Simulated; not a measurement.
Nb (SMILES [Nb]), sextet (core potentials on Nb).

Here is a job for the program.
Input:
```yaml
crystal:
  periodic: [false, false, false]
  atoms:
    - {symbol: Nb, position_ang: [0.00000000, 0.00000000, 0.00000000]}
basis:
  gaussian:
    orbitals: def2-TZVP
hamiltonian:
  xc: pbe0
magnetization: {spin_polarized: true, initial_magnetization: 5}
```

What total energy does PBE0/def2-TZVP give?

-56.819521 Ha

What is the computed number of basis functions (PBE0/def2-TZVP)?

40

What is the computed <S^2> (PBE0/def2-TZVP)?

8.751
